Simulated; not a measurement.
Program: an electronic-structure code.

Input:

```yaml
accuracy: low
crystal:
  lattice:
    - [9.185058, 0.0, 0.0]
    - [0.0, 9.185058, 0.0]
    - [0.0, 0.0, 9.185058]
  atoms:
    - { symbol: C, position: [0.09728132, 0.51235689, 0.82308865] }
    - { symbol: C, position: [0.12567692, 0.36611229, 0.87508282] }
    - { symbol: "N", position: [0.14315481, 0.24787361, 0.91164218] }
    - { symbol: H, position: [-0.01527961, 0.54347787, 0.86225656] }
    - { symbol: H, position: [0.18269375, 0.58771323, 0.86489938] }
    - { symbol: H, position: [0.10554341, 0.51028802, 0.70104851] }
    - { symbol: C, position: [0.4413859, 1.0265647, 0.68467077] }
    - { symbol: C, position: [0.36369996, 0.89159936, 0.70478524] }
    - { symbol: "N", position: [0.30732505, 0.78389372, 0.73905956] }
    - { symbol: H, position: [0.38735396, 1.1141069, 0.74331112] }
    - { symbol: H, position: [0.55640891, 1.02642237, 0.71686338] }
    - { symbol: H, position: [0.4380102, 1.05659424, 0.57237036] }
    - { symbol: C, position: [0.73359655, 0.23358324, 0.89324237] }
    - { symbol: C, position: [0.62180637, 0.22107884, 1.0059133] }
    - { symbol: "N", position: [0.53583703, 0.20242489, 1.09725938] }
    - { symbol: H, position: [0.70472389, 0.31058914, 0.80897745] }
    - { symbol: H, position: [0.84177687, 0.25286326, 0.94960855] }
    - { symbol: H, position: [0.73018436, 0.12345694, 0.8420205] }
    - { symbol: S, position: [0.75402918, 0.8534675, 0.18840411] }
    - { symbol: C, position: [0.83761834, 0.70859508, 0.20931059] }
    - { symbol: S, position: [0.91956871, 0.56569705, 0.22734848] }
    - { symbol: S, position: [0.25779963, 0.40391259, 0.34966221] }
    - { symbol: C, position: [0.38977544, 0.50498789, 0.34629739] }
    - { symbol: S, position: [0.51967491, 0.61955247, 0.35893442] }
    - { symbol: S, position: [0.12980157, 0.86654674, 0.42954646] }
    - { symbol: C, position: [0.18712507, 0.85645782, 0.27324229] }
    - { symbol: S, position: [0.24499727, 0.8420871, 0.11925796] }
    - { symbol: S, position: [0.99551819, 0.9171209, 0.78433416] }
    - { symbol: C, position: [0.85662869, 0.84683848, 0.71749653] }
    - { symbol: S, position: [0.7242116, 0.75874429, 0.6532378] }
    - { symbol: S, position: [0.52871739, 0.59799576, 0.98307086] }
    - { symbol: C, position: [0.48921537, 0.50872554, 0.84571831] }
    - { symbol: S, position: [0.46229947, 0.40321273, 0.71501639] }
    - { symbol: S, position: [0.972669, 0.20056842, 0.22404995] }
    - { symbol: C, position: [0.86887919, 0.22168674, 0.35477255] }
    - { symbol: S, position: [0.76117357, 0.24027083, 0.48291725] }
basis:
  ecutwfc: 500.0
kpoints:
  mp_grid: { grid: [1, 1, 1] }
hamiltonian:
  xc: r2scan
  dispersion: d3bj
scf:
  occupations: { method: fermi_dirac, width: 0.02 }
  lower_state_search: "off"
  max_iter: 88
md:
  timestep: 0.75
  n_steps: 25
  ensemble: nvt_langevin
  temperature: 400.0
  initial_velocities: maxwell_boltzmann
  seed: 507945
  friction: 0.005
  pressure: 1.0
```

Launched with:

```bash
$ dft run input.yaml --threads 2 --pin off --max-ram 5120MiB --backend cpu --events-out ev --progress --plain --runs-dir out
```

Problem. Does this input run?

Solution. The program refused the input.

```
Error: invalid value for `md.pressure`: only applies to ensemble: npt_langevin — drop it or switch ensemble
```

Run time: the r2SCAN-D3(BJ) dynamics run behind this (36 atoms in its input) lasted 0.02 s of wall time on 2 threads of Arm Neoverse V1. The host was shared, and the program was a development build.
